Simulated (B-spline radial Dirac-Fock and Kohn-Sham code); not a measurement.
System: the Np atom, [Rn] 5f4 6d1 7s2. Level of theory: independent-particle photoionisation in a Dirac-Hartree-Slater potential with a Latter tail, all multipoles, thresholds from Dirac-Fock ΔSCF; an atomic code on a B-spline grid.

Question: Which of the sources Mg Kα (1253.6 eV), Al Kα (taken as 1486.9 eV), Ag Lα (2984.4 eV), Cr Kα (5414.7 eV), Cu Kα (8047.8 eV), Ga Kα (9251.7 eV), Mo Kα (17479.3 eV), Ag Kα (22162.9 eV) can ionise the 3p1/2 level, and how does the cross section change among them?

Answer: The computed threshold is 5378.2 eV, above Mg Kα, Al Kα, Ag Lα; the others can ionise it. Cross sections: Cr Kα 18.5 kb, Cu Kα 11.1 kb, Ga Kα 8.93 kb, Mo Kα 2.65 kb, Ag Kα 1.58 kb. From the first to the last it falls by a factor of 12.
